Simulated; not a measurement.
Program: an electronic-structure code.

input.yaml

```yaml
crystal:
  periodic: [false, false, false]
  atoms:
    - { symbol: Zn, position_ang: [-0.218992, -0.047191, -0.017113] }
    - { symbol: Cl, position_ang: [0.206397, 0.044477, 2.00031] }
    - { symbol: Cl, position_ang: [0.197487, 0.042556, -1.96875] }
basis:
  gaussian: { orbitals: def2-TZVP }
hamiltonian:
  xc: pbe
  dispersion: d4
md:
  timestep: 2.0
  n_steps: 25
  ensemble: nve
  temperature: 500.0
  initial_velocities: maxwell_boltzmann
  seed: 176442
  friction: 0.01
```

Command:

```bash
$ dft run input.yaml --threads 2 --pin off --max-ram 3072MiB --backend cpu --events-out ev --progress --plain --runs-dir out
```

Question: What does the program answer?

Answer: The input was rejected before any iteration.

```
Error: invalid value for `md.friction`: only applies to ensemble: nvt_langevin or npt_langevin — drop it or switch ensemble
```

Run time: the PBE-D4/def2-TZVP dynamics run behind this (3 atoms in its input) lasted 0.02 s of wall time on 2 threads of Arm Neoverse V2. The host was shared with other jobs. The program was a development build.
